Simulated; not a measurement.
The numbers below are computed, except where a source is named.
The promethium ion Pm+, configuration [Xe] 4f5 6s0.5 5f0.5 (fractional occupations, a model configuration).

Level of theory: Dirac Kohn-Sham, Wu-Cohen GGA, spin-unpolarised, spherical densities, finite nucleus; open shells are shared between the two j in proportion to 2j + 1; Fermi nuclear charge, rms radius 4.962 fm (a radial shooting solver on a logarithmic mesh with Libxc functionals).

Energy parts (hartree):
total: -10025.2736
kinetic: 10839.1068
electron-nucleus: -24512.0949
Hartree: 3876.2795
exchange-correlation: -228.5648

Orbitals (lengths in bohr, moments of r in powers of bohr; <r^-3> diverges for s and p1/2; r(max) is where P^2 peaks):
orbital,occ.,eigenvalue (hartree),r(max),<r^-3>
1s1/2,2,-1652.900,0.01479,-
2s1/2,2,-268.8652,0.08397,-
2p1/2,2,-254.6806,0.06370,-
2p3/2,4,-234.0903,0.06924,8411
3s1/2,2,-58.85010,0.2389,-
3p1/2,2,-52.75877,0.2258,-
3p3/2,4,-48.61932,0.2376,1742
3d3/2,4,-38.01094,0.1898,289.4
3d5/2,6,-37.11377,0.1931,260.3
4s1/2,2,-11.92798,0.5524,-
4p1/2,2,-9.61000,0.5589,-
4p3/2,4,-8.70524,0.5842,381.5
4d3/2,4,-4.88946,0.5979,53.05
4d5/2,6,-4.72874,0.6063,47.13
5s1/2,2,-1.83336,1.290,-
5p1/2,2,-1.21327,1.413,-
5p3/2,4,-1.09186,1.489,50.53
4f5/2,2.14286,-0.38177,0.6340,5.647
4f7/2,2.85714,-0.36437,0.6392,5.444
6s1/2,0.5,-0.34240,3.374,-
5f5/2,0.214286,-0.07460,9.980,0.01540
5f7/2,0.285714,-0.07455,9.989,0.01629

The highest occupied level is 5f7/2 at -2.029 eV. The electron density at the nucleus is 4.924e+05 e/bohr^3.

Cost: the calculation behind this took 0.35 s (wall time) on one thread (processor not recorded).
